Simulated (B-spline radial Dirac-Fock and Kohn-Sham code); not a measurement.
## The free einsteinium atom: differential elastic cross section for positrons at 3.69 keV

The computed values come from a radial finite-basis atomic code: relativistic (Dirac) partial waves in the static field of the Dirac-Fock atom, without polarisation or absorption potentials.

| θ (°) | dσ/dΩ (Å²/sr) |
| --- | --- |
| 5 | 14.3 |
| 10 | 2.37 |
| 15 | 0.747 |
| 20 | 0.341 |
| 25 | 0.185 |
| 30 | 0.111 |
| 35 | 0.0716 |
| 40 | 0.0488 |
| 45 | 0.0347 |
| 50 | 0.0255 |
| 55 | 0.0193 |
| 60 | 0.0150 |
| 65 | 0.0120 |
| 70 | 0.00972 |
| 75 | 0.00803 |
| 80 | 0.00674 |
| 85 | 0.00575 |
| 90 | 0.00497 |
| 95 | 0.00434 |
| 100 | 0.00384 |
| 105 | 0.00343 |
| 110 | 0.00310 |
| 115 | 0.00282 |
| 120 | 0.00259 |
| 125 | 0.00240 |
| 130 | 0.00224 |
| 135 | 0.00211 |
| 140 | 0.00199 |
| 145 | 0.00190 |
| 150 | 0.00183 |
| 155 | 0.00176 |
| 160 | 0.00171 |
| 165 | 0.00168 |
| 170 | 0.00165 |
| 175 | 0.00164 |

The total elastic cross section is 1.77 Å², the first transport cross section 0.0868 Å² and the second, weighted with (3/2) sin²θ, 0.173 Å². The mean deflection is ⟨1 − cos θ⟩ = 0.0491, and 1.0 % of the collisions scatter beyond 90°.
